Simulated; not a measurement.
The nuclear charge of the hassium ion Hs2+ is varied continuously with 106 electrons held in [Rn] 5f14 6d5 7s1. Method: scalar-relativistic Kohn-Sham, PBE, spin-polarised, spherical densities, finite nucleus; open shells are filled with parallel spins first (spin-orbit coupling, left out, can overturn this in heavy ions); Fermi nuclear charge, rms radius 5.97 fm (estimated from 0.836 A^(1/3) + 0.57 fm); computed with a radial shooting solver on a logarithmic mesh with Libxc functionals. By the Hellmann-Feynman theorem dE/dZ = E(electron-nucleus)/Z, the electronic potential at the nucleus (averaged over a nucleus of fixed radius). The scalar-relativistic energy here is not variational (the density holds large components alone), so the two differ by a part that grows with Z.

Z = 107.5: E (hartree) -41999.5676; E(electron-nucleus)/Z (hartree) -1025.48; HOMO 6d; e(HOMO) (eV) -18.507; <r> HOMO (bohr) 1.969
Z = 108: E (hartree) -42524.2774; E(electron-nucleus)/Z (hartree) -1034.85; HOMO 6d; e(HOMO) (eV) -24.372; <r> HOMO (bohr) 1.880
Z = 108.5: E (hartree) -43053.8975; E(electron-nucleus)/Z (hartree) -1044.32; HOMO 7s; e(HOMO) (eV) -30.346; <r> HOMO (bohr) 2.367
Z = 109: E (hartree) -43588.4772; E(electron-nucleus)/Z (hartree) -1053.88; HOMO 7s; e(HOMO) (eV) -36.001; <r> HOMO (bohr) 2.283

The central difference of E at Z = 108 is -1054.330 hartree, to compare with the third column; the second derivative is -19.6 hartree.

Cost: 4 timed runs behind this needed 0.39 s of wall time each, on one thread (processor not recorded).
